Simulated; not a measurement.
BH$_{5}$SSeSi (`SB[SiH2][SeH]`). The species carries charge 0 and has multiplicity 1.

```xyz
9

S    -0.2051    1.8554    0.8803
B    -0.7556    0.1863    0.7843
Si    0.2858   -1.0939   -0.3598
Se    2.0468   -0.1173   -1.4494
H    -1.1489    2.3552    1.7011
H    -1.7261   -0.1573    1.3880
H    -0.6208   -1.7756   -1.3254
H     0.9285   -2.1413    0.4803
H     1.1955    0.8885   -2.0993
```

Question: What are the harmonic wavenumbers in cm⁻¹ at PBE0-D4/def2-TZVP (finite differences of forces, unscaled)? (Estimate.)

Answer: the program gave: 69, 76, 146, 258, 340, 385, 498, 561, 612, 725, 773, 787, 849, 877, 915, 1049, 2200, 2214, 2439, 2640, 2677.

Question: Is this a minimum?

Answer: Yes, all 21 modes are real.

Question: Give the ideal-gas thermochemistry at 298.15 K and 1 bar (rigid rotor, harmonic oscillator; point group C1, symmetry number 1).

Answer: Zero-point energy 126.2 kJ/mol; H(298) − E = 147.7 kJ/mol; entropy 364.8 J/(mol·K), of which translation 171.8, rotation 119.2, vibration 73.9; G(298) − E = 38.9 kJ/mol. Modes under 100 cm⁻¹ are hindered rotations or soft bends, so the harmonic entropy is rough.

Question: And at 400, 500, 600, 800 and 1000 K?

Answer: 
| T (K) | H − E (kJ/mol) | S (J/mol/K) | G − E (kJ/mol) |
| --- | --- | --- | --- |
| 400 | 159.8 | 399.6 | 0.0 |
| 500 | 173.1 | 429.3 | -41.5 |
| 600 | 187.6 | 455.6 | -85.8 |
| 800 | 218.9 | 500.6 | -181.5 |
| 1000 | 252.8 | 538.3 | -285.5 |

Question: Rotational constants (cm⁻¹)?

Answer: 0.1448, 0.04181, 0.03301.

Wall-clock times of runs on this molecule (9 atoms): PBE0-D4/def2-TZVP relaxation, 24 s; PBE0-D4/def2-TZVP vibrational analysis, 1.9 min. They ran on 4 threads of Intel Xeon Platinum 8375C. The hosts were shared with other jobs. The program was a development build.
